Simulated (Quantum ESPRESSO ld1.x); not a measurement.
All-electron atom: Pd+ in [Kr] 4d9 (the NIST ground configuration). All-electron calculation, Dirac Kohn-Sham, relativistic LDA (MacDonald-Vosko exchange, VWN5 correlation), spin-unpolarised, spherical densities, point nucleus; open shells fill j = l - 1/2 first. Program: ld1.x of Quantum ESPRESSO 7.5.

Normalised radial functions P(r) = r R(r) (large component), r in bohr:

```
   r/bohr * 4s1/2, o 4p3/2, + 4d5/2 (the largest magnitude, 1.18, reaches the edge; | marks zero, & curves that meet)
 0.001628                             & *
 0.001865                             & *
 0.002136                             & *
 0.002448                             & *
 0.002804                             & *
 0.003213                             &  *
 0.003651                             &  *
 0.004183                             &  *
 0.004793                             &   *
 0.005491                             &   *
 0.006291                             &   *
 0.007207                             &    *
 0.008192                             +o   *
 0.009385                             +o   *
  0.01075                             +o    *
  0.01232                             +o    *
  0.01411                             + o   *
  0.01617                             + o   *
  0.01838                             + o   *
  0.02105                             +  o *
  0.02412                             +  o *
  0.02764                             +   &
  0.03166                             +  * o
  0.03599                             |&    o
  0.04123                             *+     o
  0.04723                           * |+      o
  0.05412                         *   |+      o
    0.062                       *     | +      o
  0.07103                     *       | +      o
  0.08073                    *        |  +     o
  0.09249                   *         |   +   o
    0.106                    *        |    +o
   0.1214                     *       |   o +
   0.1391                        *    |o     +
   0.1594                          o  *       +
   0.1811                       o     |   *    +
   0.2075                   o         |        *+
   0.2377                 o           |         +  *
   0.2724               o             |        +     *
    0.312                o            |       +      *
   0.3546                  o          |     +     *
   0.4063                       o     |  +  *
   0.4655                           *+o
   0.5333                   *    +    |       o
    0.611           *       +         |              o
      0.7     *         +             |                   o
   0.7956  *         +                |                       o
   0.9115  *       +                  |                        o
    1.044     *   +                   |                       o
    1.196         &                   |                    o
    1.371           +  *              |                o
     1.57            +      *         |            o
    1.785              +        *     |        o
    2.045                 +       *   |     o
    2.343                   +       * |  o
    2.684                      +     *| o
    3.075                        +    *o
    3.523                         +   &
    4.004                           + &
    4.588                            +&
    5.256                            +&
```

4s1/2: eigenvalue -96.406 eV, 3 radial nodes at r = 0.0402, 0.161, 0.453 bohr, <r> = 0.946 bohr, 90 % of the charge inside 1.38 bohr. 4p3/2: eigenvalue -61.073 eV, 2 radial nodes at r = 0.145, 0.462 bohr, <r> = 1.05 bohr, 90 % of the charge inside 1.56 bohr. 4d5/2: eigenvalue -14.688 eV, 1 radial node at r = 0.449 bohr, <r> = 1.47 bohr, 90 % of the charge inside 2.38 bohr.

The calculation behind this needed 0.72 s of wall time on one thread of Intel Xeon at 2.6 GHz. The host was shared with other jobs, which can slow a run.
